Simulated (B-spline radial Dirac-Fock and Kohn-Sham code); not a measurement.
## Form factor and incoherent scattering function of Pa⁶⁰⁺

System: the Pa⁶⁰⁺ ion, configuration [Ar] 3d10 4s2 4p1.

Calculated with a radial finite-basis atomic code, using configuration-average Dirac-Fock orbitals. f₀ is the Fourier transform of the spherical electron density, S the Waller-Hartree incoherent function, and s = sin θ/λ. The electron scattering factor follows from the Mott-Bethe formula f_e = 0.023934 Å⁻¹·(Z − f₀)/s².

| s (Å⁻¹) | f₀ | S | f_e (Å) |
| --- | --- | --- | --- |
| 0 | 31.000 | 0.000 | – |
| 0.05 | 30.986 | 0.015 | 574.547 |
| 0.1 | 30.945 | 0.060 | 143.735 |
| 0.15 | 30.877 | 0.135 | 63.955 |
| 0.2 | 30.782 | 0.239 | 36.031 |
| 0.25 | 30.661 | 0.370 | 23.106 |
| 0.3 | 30.514 | 0.528 | 16.085 |
| 0.35 | 30.342 | 0.711 | 11.851 |
| 0.4 | 30.146 | 0.917 | 9.103 |
| 0.45 | 29.927 | 1.143 | 7.218 |
| 0.5 | 29.685 | 1.389 | 5.870 |
| 0.6 | 29.140 | 1.929 | 4.113 |
| 0.7 | 28.520 | 2.520 | 3.052 |
| 0.8 | 27.836 | 3.145 | 2.362 |
| 0.9 | 27.099 | 3.790 | 1.888 |
| 1 | 26.320 | 4.443 | 1.548 |
| 1.1 | 25.508 | 5.094 | 1.295 |
| 1.2 | 24.675 | 5.739 | 1.102 |
| 1.4 | 22.980 | 6.990 | 0.831 |
| 1.6 | 21.297 | 8.186 | 0.652 |
| 1.8 | 19.670 | 9.328 | 0.527 |
| 2 | 18.129 | 10.421 | 0.436 |
| 2.5 | 14.723 | 12.939 | 0.292 |
| 3 | 11.961 | 15.130 | 0.210 |
| 3.5 | 9.785 | 17.024 | 0.159 |
| 4 | 8.134 | 18.684 | 0.124 |
| 5 | 6.096 | 21.423 | 0.081 |
| 6 | 5.080 | 23.472 | 0.057 |

f₀ starts at the number of electrons, 31, and has fallen to half at s ≈ 2.39 Å⁻¹. The sum of ⟨r²⟩ over the electrons is 0.7437 bohr². For an ion f_e diverges as s goes to zero, because of the net charge.
